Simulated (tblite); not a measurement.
Level: GFN2-xTB in tblite, geometry and Hessian alike; calculated harmonic values, unscaled, isolated species. The method is semi-empirical: single wavenumbers can be off by several per cent or more. Modes of hydrogen on boron and silicon can be 10 to 20 % off. One conformer each. Open shells enter through the occupations alone, without spin polarisation, and single modes of such species can be off by tens of per cent. Thermal functions are those of the rigid rotor and harmonic oscillator, without mixing of conformers.

Question: Order these by their zero-point energy, highest first (kcal/mol).
A. `[CH2][C@@H]1C[Si@H](N[SiH3])O1` [radical]
B. `C[CH]C(C)=O` [radical]
C. `[C@@H]1(CC[BH2-][N+]1(C)C)OC`
D. `[SiH3]CC([SiH3])C[SiH3]`
E. `O[CH]C1CC1` [radical]
F. `C1[CH2][Ga]([CH2]C1)[NH]C`
G. `C(C)(C)C1=C(C=C)P1C`

Answer: C (138.2), G (114.4), F (99.2), D (90.6), A (74.7), E (61.4), B (60.7).

```json
{"SMILES": "CO[C@H]1CC[BH2-][N+]1(C)C", "atoms": "25", "mass (u)": "129.13", "symmetry number": "1", "modes under 300 cm⁻¹": "8", "ZPE (kcal/mol)": "138.2", "S translation (cal/(mol K))": "38.5", "S rotation": "27.7", "S vibration": "17.7", "S spin": "0.0", "S": "83.9", "Cp": "30.1"}
{"SMILES": "C=CC1=C(C(C)C)P1C", "atoms": "22", "mass (u)": "140.08", "symmetry number": "1", "modes under 300 cm⁻¹": "10", "ZPE (kcal/mol)": "114.4", "S translation (cal/(mol K))": "38.8", "S rotation": "28.8", "S vibration": "27.4", "S spin": "0.0", "S": "94.9", "Cp": "34.1"}
{"SMILES": "C[NH][Ga]1[CH2]CC[CH2]1", "atoms": "19", "mass (u)": "155.02", "symmetry number": "1", "modes under 300 cm⁻¹": "8", "ZPE (kcal/mol)": "99.2", "S translation (cal/(mol K))": "39.1", "S rotation": "27.4", "S vibration": "20.3", "S spin": "0.0", "S": "86.7", "Cp": "28.2"}
{"SMILES": "[SiH3]CC([SiH3])C[SiH3]", "atoms": "20", "mass (u)": "134.04", "symmetry number": "1", "modes under 300 cm⁻¹": "8", "ZPE (kcal/mol)": "90.6", "S translation (cal/(mol K))": "38.6", "S rotation": "28.4", "S vibration": "21.1", "S spin": "0.0", "S": "88.1", "Cp": "32.2"}
{"SMILES": "[CH2][C@@H]1C[Si@H](N[SiH3])O1", "atoms": "17", "mass (u)": "132.03", "symmetry number": "1", "modes under 300 cm⁻¹": "8", "ZPE (kcal/mol)": "74.7", "S translation (cal/(mol K))": "38.6", "S rotation": "27.6", "S vibration": "20.8", "S spin": "1.4", "S": "88.4", "Cp": "30.2"}
{"SMILES": "O[CH]C1CC1", "atoms": "12", "mass (u)": "71.05", "symmetry number": "1", "modes under 300 cm⁻¹": "3", "ZPE (kcal/mol)": "61.4", "S translation (cal/(mol K))": "36.7", "S rotation": "24.1", "S vibration": "6.5", "S spin": "1.4", "S": "68.7", "Cp": "17.1"}
{"SMILES": "C[CH]C(C)=O", "atoms": "12", "mass (u)": "71.05", "symmetry number": "1", "modes under 300 cm⁻¹": "4", "ZPE (kcal/mol)": "60.7", "S translation (cal/(mol K))": "36.7", "S rotation": "24.3", "S vibration": "9.9", "S spin": "1.4", "S": "72.3", "Cp": "18.5"}
```

Entropies and Cp are for 200 K and 1 bar.

Time and hardware: 7 timed runs behind this (GFN2-xTB harmonic vibrations; inputs of 12 to 25 atoms) needed 0.21 to 0.89 s of wall time each (median 0.65 s), on one thread of Arm Neoverse V1 or Arm Neoverse V2. The hosts were shared with other jobs, which can slow a run.
